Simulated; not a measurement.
**A relaxation, step by step**

CH7ClOSi, closed shell, PBE0-D4/def2-TZVP. Settings:

```yaml
hamiltonian: {xc: pbe0, dispersion: d4}
relax: {f_tol: 0.005, max_steps: 200}
```

Start, a step off a saddle point along its unstable mode:

Si1  (-0.418, -0.005, -0.439)
Cl2  (2.105, 0.482, -0.796)
H3  (-0.364, -0.219, -1.903)
H4  (-1.884, 0.246, -0.190)
C5  (0.022, -1.365, 0.747)
H6  (0.965, 1.697, -0.225)
O7  (-0.046, 1.678, 0.080)
H8  (0.926, -1.891, 0.442)
H9  (-0.823, -2.062, 0.810)
H10  (0.186, -0.946, 1.746)
H11  (-0.669, 2.385, -0.272)
(Å)

| step | energy less the last (meV) | largest force component (eV/Å) |
| --- | --- | --- |
| 1 | 918.2 | 1.309 |
| 3 | 818.4 | 0.658 |
| 5 | 589.8 | 1.561 |
| 7 | 90.5 | 0.690 |
| 9 | 44.3 | 0.289 |
| 11 | 16.1 | 0.310 |
| 13 | 8.1 | 0.185 |
| 15 | 5.2 | 0.060 |
| 17 | 2.7 | 0.066 |
| 19 | 1.6 | 0.055 |
| 21 | 0.7 | 0.047 |
| 23 | 0.3 | 0.029 |
| 25 | 0.1 | 0.013 |
| 27 | 0.1 | 0.003 |
| 29 | 0.0 | 0.013 |
| 31 | 0.0 | 0.009 |
| 33 | 0.0 | 0.010 |
| 35 | 0.0 | 0.002 |
| 37 | 0.0 | 0.001 |

Step 3, positions (Å) and forces (eV/Å):

| atom | x | y | z | Fx | Fy | Fz |
| --- | --- | --- | --- | --- | --- | --- |
| Si1 | -0.506 | -0.021 | -0.438 | -0.255 | 0.169 | 0.156 |
| Cl2 | 2.196 | 0.534 | -0.771 | -0.032 | 0.206 | 0.028 |
| H3 | -0.380 | -0.217 | -1.894 | 0.060 | 0.029 | 0.021 |
| H4 | -1.966 | 0.238 | -0.192 | 0.074 | -0.030 | -0.028 |
| C5 | 0.011 | -1.351 | 0.741 | 0.055 | 0.087 | -0.041 |
| H6 | 0.978 | 1.642 | -0.247 | 0.488 | -0.254 | -0.154 |
| O7 | -0.044 | 1.653 | 0.071 | -0.075 | -0.658 | 0.203 |
| H8 | 0.933 | -1.834 | 0.424 | -0.013 | 0.015 | -0.011 |
| H9 | -0.796 | -2.085 | 0.823 | -0.010 | 0.001 | -0.006 |
| H10 | 0.173 | -0.917 | 1.730 | 0.000 | 0.005 | 0.020 |
| H11 | -0.600 | 2.360 | -0.247 | -0.292 | 0.429 | -0.188 |

Step 25, positions (Å) and forces (eV/Å):

```json
{"atom": "Si1", "x": "-1.025", "y": "-0.006", "z": "-0.328", "Fx": "-0.002", "Fy": "0.001", "Fz": "0.003"}
{"atom": "Cl2", "x": "2.986", "y": "1.214", "z": "0.137", "Fx": "-0.012", "Fy": "0.001", "Fz": "-0.003"}
{"atom": "H3", "x": "-1.382", "y": "-0.465", "z": "-1.699", "Fx": "0.001", "Fy": "0.003", "Fz": "0.008"}
{"atom": "H4", "x": "-2.286", "y": "0.341", "z": "0.385", "Fx": "0.005", "Fy": "-0.001", "Fz": "-0.006"}
{"atom": "C5", "x": "-0.037", "y": "-1.272", "z": "0.591", "Fx": "0.006", "Fy": "-0.004", "Fz": "0.004"}
{"atom": "H6", "x": "1.710", "y": "1.326", "z": "-0.106", "Fx": "0.008", "Fy": "-0.001", "Fz": "0.003"}
{"atom": "O7", "x": "-0.062", "y": "1.354", "z": "-0.432", "Fx": "0.001", "Fy": "-0.002", "Fz": "-0.004"}
{"atom": "H8", "x": "0.890", "y": "-1.504", "z": "0.060", "Fx": "-0.011", "Fy": "0.002", "Fz": "0.007"}
{"atom": "H9", "x": "-0.613", "y": "-2.195", "z": "0.698", "Fx": "0.007", "Fy": "0.008", "Fz": "-0.001"}
{"atom": "H10", "x": "0.224", "y": "-0.912", "z": "1.589", "Fx": "-0.003", "Fy": "-0.005", "Fz": "-0.013"}
{"atom": "H11", "x": "-0.405", "y": "2.119", "z": "-0.896", "Fx": "0.001", "Fy": "-0.001", "Fz": "0.001"}
```

Step 29, positions (Å) and forces (eV/Å):

| atom | x | y | z | Fx | Fy | Fz |
| --- | --- | --- | --- | --- | --- | --- |
| Si1 | -1.030 | -0.006 | -0.327 | 0.002 | 0.010 | -0.001 |
| Cl2 | 2.970 | 1.246 | 0.228 | -0.011 | 0.001 | -0.003 |
| H3 | -1.442 | -0.477 | -1.678 | 0.003 | 0.003 | 0.007 |
| H4 | -2.259 | 0.372 | 0.424 | 0.007 | -0.001 | -0.005 |
| C5 | -0.031 | -1.277 | 0.575 | 0.003 | 0.000 | 0.000 |
| H6 | 1.707 | 1.334 | -0.081 | 0.009 | -0.001 | 0.002 |
| O7 | -0.047 | 1.335 | -0.484 | -0.011 | -0.013 | 0.000 |
| H8 | 0.874 | -1.528 | 0.017 | -0.004 | 0.000 | 0.003 |
| H9 | -0.616 | -2.190 | 0.710 | 0.001 | 0.001 | 0.001 |
| H10 | 0.267 | -0.911 | 1.560 | -0.002 | -0.002 | -0.004 |
| H11 | -0.393 | 2.101 | -0.945 | 0.002 | 0.001 | 0.001 |

Last step (37):

Si1  (-1.031, -0.006, -0.327)
Cl2  (2.955, 1.274, 0.293)
H3  (-1.482, -0.485, -1.662)
H4  (-2.236, 0.395, 0.450)
C5  (-0.027, -1.281, 0.562)
H6  (1.703, 1.342, -0.063)
O7  (-0.036, 1.319, -0.522)
H8  (0.859, -1.553, -0.016)
H9  (-0.622, -2.184, 0.725)
H10  (0.303, -0.909, 1.534)
H11  (-0.384, 2.089, -0.974)
(Å)

Hardware: 4 CPU threads of an Arm Neoverse V1, shared host. Wall time about 110 s.
